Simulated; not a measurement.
The numbers below are computed, except where a source is named.
Nd+, configuration [Xe] 4f4 6s1.

Code: a radial shooting solver on a logarithmic mesh with Libxc functionals. Model: scalar-relativistic Kohn-Sham, PBE, spin-unpolarised, spherical densities, finite nucleus; Fermi nuclear charge, rms radius 4.9123 fm.

Energy parts (hartree):
total: -9623.2481
kinetic: 10241.0889
electron-nucleus: -23358.7196
Hartree: 3716.3681
exchange-correlation: -221.9856

Orbitals (lengths in bohr, moments of r in powers of bohr; r(max) is where P^2 peaks):
| orbital | occ. | eigenvalue (hartree) | <r^2> | r(max) |
|---|---|---|---|---|
| 1s | 2 | -1595.059 | 0.0007600 | 0.01510 |
| 2s | 2 | -258.1787 | 0.01203 | 0.08550 |
| 2p | 6 | -230.8332 | 0.009624 | 0.06892 |
| 3s | 2 | -56.18154 | 0.08103 | 0.2437 |
| 3p | 6 | -47.55581 | 0.08107 | 0.2387 |
| 3d | 10 | -35.58647 | 0.06879 | 0.1961 |
| 4s | 2 | -11.34534 | 0.4162 | 0.5652 |
| 4p | 6 | -8.52042 | 0.4704 | 0.5899 |
| 4d | 10 | -4.50418 | 0.5804 | 0.6185 |
| 4f | 4 | -0.28108 | 1.706 | 0.6627 |
| 5s | 2 | -1.70611 | 2.439 | 1.321 |
| 5p | 6 | -1.03060 | 3.375 | 1.499 |
| 5d | 0 | -0.26882 | 9.824 | 2.162 |
| 6s | 1 | -0.30127 | 18.14 | 3.544 |
| 6p | 0 | -0.19251 | 29.16 | 4.481 |

The highest occupied level is 4f at -7.649 eV. The electron density at the nucleus is 4.724e+05 e/bohr^3 (large components only). Summed over all electrons, <r^2> = 60.98 bohr^2, which gives a Langevin (diamagnetic) susceptibility term of -48.3 x 10^-6 cm^3/mol. The density falls to 0.001 e/bohr^3 at r = 4.60 bohr. For comparison, the ionisation energy in NIST's Atomic Spectra Database is 10.78 eV (semi-empirical). In exact Kohn-Sham theory the highest level is minus the ionisation energy, but local and semilocal functionals leave it too shallow, through self-interaction and a potential that decays too fast; potentials with the right tail come closer.

Beside tabulated values, note that spin-unpolarised runs miss the spin-polarisation part of the exchange energy of open shells.

Timing: the run behind this took 0.16 s of wall time on one thread (processor not recorded).
